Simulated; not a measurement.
Reactions of CH8O2Si2 (`CO[SiH2][SiH2]O`).

Program: an electronic-structure code. Geometries: PBE0-D4/def2-TZVP. ΔE: electronic, gas phase. CCSD(T)/CBS is the MP2 limit (def2-TZVPP, def2-QZVPP) plus CCSD(T) − MP2 in def2-TZVPP, frozen cores. This one scheme is used for every species. DFT in def2-TZVPP. Elements past krypton have def2 core potentials. For Ge, Te outer-core shells are correlated without core-valence functions, which leaves a few kJ/mol of doubt a bond. Scalar relativity is left out up to krypton. Each species was taken in one conformer, which may not be the lowest.

```
                                                                          reaction  ωB97X-V (kJ/mol)  MP2/CBS(def2) (kJ/mol)
                       `CO[SiH2][SiH2]O` + `NB(S)S` → `CO[SiH2][SiH2]N` + `OB(S)S`                23                      27
   `CO[SiH2][SiH2]O` + `F[SiH2][CH2][GeH3]` → `O[SiH2][SiH2][GeH3]` + `COC[SiH2]F`               147                     169
               `CO[SiH2][SiH2]O` + `N[SiH2]NCO` → `CO[SiH2][SiH2]N` + `OCN[SiH2]O`                -9                      -8
                    `CO[SiH2][SiH2]O` + `OB[TeH]` → `CO[SiH](O)[SiH2]O` + `B[TeH]`                11                       7
                  `CO[SiH2][SiH2]O` + `O[SiH2]F` → `CO[SiH2][SiH](O)F` + `O[SiH3]`                 3                       5
`CO[SiH2][SiH2]O` + `[CH3][Al]([OH])[SH]` → `CO[SiH2]S` + `[CH3][Al]([OH])[SiH2]O`                53                      55
                                  `CO[SiH2][SiH2]O` + H₂ → `O[SiH2][SiH3]` + CH₃OH                58                      68
                   `CO[SiH2][SiH2]O` + `N[SiH2]P` → `O[SiH2][SiH2]P` + `CO[SiH2]N`               -38                     -41
```

Give the CCSD(T)/CBS values in the same order. (Best estimate.)

Computed: 25, 156, -7, 6, 5, 53, 60, -40 kJ/mol.

Largest T1 diagnostic: 0.015, for `B[TeH]`.

Wall times of runs on species here (2 to 14 atoms): PBE0-D4/def2-TZVPP single point (24 runs), 0.05 to 6.5 s each on 2 to 4 threads, plus one NVIDIA H100 GPU for 3 of the runs; PBE0-D4/def2-TZVP vibrational analysis (12 runs), 0.15 s to 2.7 min each on 2 to 4 threads, plus one NVIDIA H100 GPU for one of the runs. They ran on various AMD EPYC, Arm Neoverse and Intel Xeon processors (where recorded). Some hosts and some GPUs were shared with other jobs. The program was a development build.
